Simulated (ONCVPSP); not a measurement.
Scattering properties, ONCV potential for U

U, optimised norm-conserving Vanderbilt (ONCV), made with ONCVPSP 4.0.1 (PBE, fully relativistic). Core [Xe] 4f14 5d10, reference 5f3 6s2 6p6 6d1 7s2. Waves: 6s+7s: rc 2.70 bohr, ncon 5, nbas 8, qcut 4.8 1/bohr, 3 projectors, debl 1.2 Ha; 6p: rc 1.80 bohr, ncon 4, nbas 7, qcut 5.5 1/bohr, 1 projector; 6d: rc 2.70 bohr, ncon 4, nbas 8, qcut 3 1/bohr, 2 projectors, debl 1.8 Ha; 5f: rc 1.90 bohr, ncon 3, nbas 7, qcut 8.9 1/bohr, 3 projectors, debl 1.4 Ha. Local part: polynomial inside 1.45 bohr (lpopt 5, dvloc0 4 Ha). Core correction: polynomial model core, fcfact 0.55.

Open shells are filled in proportion to 2j + 1.

The phase is arctan(r·R′/R) of the radial function R(r), unwrapped; energies in Ha, scanned from -3 to 5 Ha. A pole is an energy at which the radial function vanishes at the test radius. The pseudo phase is shifted by a multiple of π to meet the all-electron one at the reference energy, and phase errors are pseudo minus all-electron; the curves can meet again beyond the range given. Levels narrower than the energy grid can be missing from the lists of poles.

```tsv
channel	radius (bohr)	reference energy (Ha)	poles, all-electron	poles, pseudo	unbroken range about the reference energy with phases within 0.05 rad	phase error 1 Ha above the reference energy (rad)
s	2.74	-0.16	-1.68, 1.92	-1.68, 1.92, 3.97	below 3.7	+0.000
p3/2	1.82	-0.77	1.69	0.97, 3.05	below 0.8	-0.017
p1/2	1.82	-1.10	0.62	0.44, 3.51	below 1.0	-0.009
d5/2	2.74	-0.08	0.74, 4.64	0.74, 4.21	below 4.4	-0.000
d3/2	2.74	-0.10	0.65, 4.48	0.65, 4.21	below 4.7	-0.000
f7/2	1.93	-0.11	0.43	0.43	the whole range	-0.000
f5/2	1.93	-0.14	0.37	0.37	the whole range	-0.000
```

Note: no bound ghost flagged; GHOST(+) flagged for s at 108.0 eV.

Phases in the p1/2 channel:

```json
{"E (Ha)": "-2.98", "all-electron": "1.014", "pseudo": "1.002"}
{"E (Ha)": "-2.54", "all-electron": "0.792", "pseudo": "0.774"}
{"E (Ha)": "-2.10", "all-electron": "0.294", "pseudo": "0.268"}
{"E (Ha)": "-1.66", "all-electron": "-0.537", "pseudo": "-0.547"}
{"E (Ha)": "-1.22", "all-electron": "-1.065", "pseudo": "-1.065"}
{"E (Ha)": "-0.78", "all-electron": "-1.301", "pseudo": "-1.302"}
{"E (Ha)": "-0.34", "all-electron": "-1.426", "pseudo": "-1.431"}
{"E (Ha)": "0.10", "all-electron": "-1.504", "pseudo": "-1.517"}
{"E (Ha)": "0.54", "all-electron": "-1.562", "pseudo": "-1.586"}
{"E (Ha)": "0.98", "all-electron": "-1.609", "pseudo": "-1.658"}
{"E (Ha)": "1.42", "all-electron": "-1.653", "pseudo": "-1.763"}
{"E (Ha)": "1.86", "all-electron": "-1.697", "pseudo": "-2.072"}
{"E (Ha)": "2.30", "all-electron": "-1.747", "pseudo": "-4.028"}
{"E (Ha)": "2.74", "all-electron": "-1.811", "pseudo": "-4.540"}
{"E (Ha)": "3.18", "all-electron": "-1.903", "pseudo": "-4.661"}
{"E (Ha)": "3.62", "all-electron": "-2.061", "pseudo": "-4.727"}
{"E (Ha)": "4.06", "all-electron": "-2.387", "pseudo": "-4.779"}
{"E (Ha)": "4.50", "all-electron": "-3.108", "pseudo": "-4.830"}
{"E (Ha)": "4.94", "all-electron": "-3.865", "pseudo": "-4.890"}
```

The phases are scanned on a grid, which can step over a narrow ghost, so a range of agreement may be shorter than given.

The ONCVPSP run behind this needed 11 s of wall time on one thread (processor not recorded).
